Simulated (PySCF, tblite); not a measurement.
Isomers of C9H12O. Level: GFN2-xTB in tblite, geometry and Hessian alike; calculated harmonic values, unscaled, isolated species. This tight-binding method is rough: wavenumbers can miss measured ones by several per cent, in bad cases by 10 to 20. One conformer each.

Electronic energies: PBE0/pcSseg-1 single points on the GFN2-xTB geometries (PySCF, gas phase).

| SMILES | electronic energy, lowest = 0 (kJ/mol) |
| --- | --- |
| CCOc1ccccc1C | 0.0 |
| CC(C)Oc1ccccc1 | 4.6 |
| C#C/C=C1\CCC[C@H]1CO | 235.2 |
| C=CO/C=C(/C)C(=C)C=C | 279.7 |
| CCc1ccccc1OC | 15.9 |

Q: How do GFN2-xTB zero-point energies change the relative energies?

A: 
| SMILES | ZPE (kJ/mol) | of it from modes above 1550 cm⁻¹ | electronic (kJ/mol) | with ZPE, lowest = 0 (kJ/mol) | lowest mode (cm⁻¹) | rings |
| --- | --- | --- | --- | --- | --- | --- |
| CCOc1ccccc1C | 483.6 | 236.4 | 0.0 | 0.0 | 56 | 1 |
| CC(C)Oc1ccccc1 | 484.7 | 238.0 | 4.6 | 5.7 | 50 | 1 |
| CCc1ccccc1OC | 485.1 | 236.3 | 15.9 | 17.4 | 45 | 1 |
| C#C/C=C1\CCC[C@H]1CO | 481.3 | 242.7 | 235.2 | 233.0 | 53 | 1 |
| C=CO/C=C(/C)C(=C)C=C | 470.6 | 260.8 | 279.7 | 266.7 | 38 | 0 |

The zero-point energies span 14.5 kJ/mol, from `C=CO/C=C(/C)C(=C)C=C` to `CCc1ccccc1OC`. The order is unchanged.

Q: And how do the electronic energies of GFN2-xTB itself compare?

A: `CCOc1ccccc1C` 0.0; `CC(C)Oc1ccccc1` 4.7; `CCc1ccccc1OC` 5.9; `C#C/C=C1\CCC[C@H]1CO` 201.4; `C=CO/C=C(/C)C(=C)C=C` 274.3 kJ/mol, lowest = 0. Against the energies above, taken from the same isomer `CCOc1ccccc1C`, the largest difference is 33.8 kJ/mol.

Q: What do entropy and thermal enthalpy add at 298.15 K and 1 bar (rigid rotor, harmonic oscillator, one conformer each)?

A: 
```csv
SMILES,point group,symmetry number,S (J/(mol K)),H − H(0) (kJ/mol),ZPE + H − H(0) − TS (kJ/mol)
CCOc1ccccc1C,Cs,1,416.0,29.66,389.2
CC(C)Oc1ccccc1,C1,1,407.9,28.70,391.8
CCc1ccccc1OC,C1,1,411.5,29.05,391.5
C#C/C=C1\CCC[C@H]1CO,C1,1,421.2,30.28,386.0
C=CO/C=C(/C)C(=C)C=C,C1,1,445.4,33.19,371.0
```

Wall time of the runs with 22 atoms in the input, where recorded: PBE0/pcSseg-1 NMR shielding in PySCF (5 runs), 47 s to 2.6 min each. They ran on one thread of Arm Neoverse V1 (where recorded). The times give a sense of scale. Some hosts were shared with other jobs, which can slow a run.
